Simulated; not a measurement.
**Energy profile**

The step: CH₆GaNO ([CH3][O][GaH][NH2]) → GaNH₂ ([NH][GaH]) + CH₄O ([CH3][OH]) (still joined by a long Ga–O bond); bonds formed: O2–H5; bonds broken: N4–H5; bonds weakened to dative contacts: Ga1–O2 (atoms numbered as in the saddle structure below).

Ga1  (-1.366, -0.449, 0.787)
O2  (0.470, -0.578, -0.082)
C3  (1.495, 0.390, 0.015)
N4  (-1.706, -0.163, -0.901)
H5  (-0.268, -0.380, -0.891)
H6  (-1.352, -0.619, 2.311)
H7  (1.940, 0.349, 1.012)
H8  (2.275, 0.177, -0.721)
H9  (1.110, 1.400, -0.162)
H10  (-2.599, -0.126, -1.368)
(Å)

Electronic energies by CCSD(T) at an estimated basis limit (MP2 extrapolated from triple and quadruple zeta, plus CCSD(T) − MP2 in triple zeta), on PBE0-D4/def2-TZVP structures; CH6GaNO, singlet; no counterpoise correction. Computed with an electronic-structure code (basis: def2-TZVPP and def2-QZVPP); correlated methods freeze the cores. Filled d shells of the heavier atoms are correlated. The def2 sets are not built for correlating such inner shells, so the correlated values are less sure here. Extrapolation: Hartree–Fock as exp(−7.88 √X), correlation as X^−2.97.

Problem. Give the profile in eV, counted from the start structure. (To be estimated.)

Solution. By the calculation:
```json
{"point": "start structure", "eV": "0.000"}
{"point": "saddle", "eV": "2.267"}
{"point": "end structure", "eV": "2.142"}
{"point": "separated: GaNH2 (linked as [NH][GaH]; Ga1, N4, H6, H10; singlet) + CH4O (linked as [CH3][OH]; O2, C3, H5, H7, H8, H9; singlet)", "eV": "2.968"}
```

The T1 diagnostic stays at or below 0.024.

For scale, one of the runs: CCSD(T)/def2-TZVPP, 225 basis functions (an equivalent command: `dft run in.yaml --threads 4`). Hardware: 4 CPU threads, shared host. Wall time 70 s; peak host memory 3.8 GiB.
